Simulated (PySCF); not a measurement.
Gas-phase XPS of [Cu(CO)4]+, computed

[Cu(CO)4]+, C4CuO4 (charge +1 and singlet state).
Cartesian coordinates in Å at the PBE0-D3(BJ)/def2-SVP level; atoms count from 1:
```xyz
9
C4CuO4 angstrom
Cu    -0.0003   -0.0065    0.0144
C     -0.0271   -0.0150    2.0104
O     -0.0307   -0.0181    3.1309
C      1.8938   -0.0180   -0.6184
O      2.9547   -0.0226   -0.9784
C     -0.9032    1.6293   -0.6867
O     -1.3985    2.5474   -1.0953
C     -0.9234   -1.6284   -0.6954
O     -1.4326   -2.5374   -1.1072
```

Method used: delta-SCF UKS SCAN, pcX-2 on the ionised atom (unc-x2c-TZVPall on a metal), pcseg-1 elsewhere, spin-free X2C in PySCF 2.14.0. These are vertical core ionisation energies against the vacuum level, from separate self-consistent calculations with and without the core hole.

**Question.** List the computed XPS lines with their assignment.

**Answer.** 
```csv
atom(s),environment,level,binding energy (eV),2p1/2 (eV),count
C2/C4/C6/C8,carbon bonded to Cu and O,C 1s,300.06,–,4
O3/O5/O7/O9,oxygen bonded to C,O 1s,546.33,–,4
Cu1,copper bonded to 4 C,Cu 2p3/2,945.05,965.71,1
```

**Question.** Which photon energy gives electrons from Cu 2p3/2 of Cu1 a kinetic energy of 150 eV, and what is their de Broglie wavelength?

**Answer.** hν = 945.05 + 150 = 1095.05 eV, recoil neglected; λ = 12.264 Å/√(E/eV) = 1.00 Å.

One atom of each set of topologically equivalent atoms was ionised and stands for the set; in this conformer not all members are related by symmetry, and their own values weren't computed. Spin contamination (⟨S²⟩ against 0.75 for a pure doublet) is marked for C 1s of C2/C4/C6/C8 (0.91), which makes this value less certain. 2p3/2 and 2p1/2 are the ΔSCF energy of one spin-free 2p hole plus the eigenvalues of a spin–orbit and ligand-field matrix of the shell. 2p1/2 minus 2p3/2 (ligand field included): Cu 20.66 eV. Satellites of the metal's 2p lines aren't described. The species carries charge +1, so core ionisation leaves charge +2. Isolated species at its PBE0-D3(BJ)/def2-SVP geometry, gas phase. Metal 2p energies of this one-determinant scheme are less reliable than its 1s energies.

Timing: the PySCF run behind this (9 atoms in its input) took 29 s (wall time) on one thread of Arm Neoverse V1, with a peak memory of 0.78 GiB. The host was shared, so the time is rough.
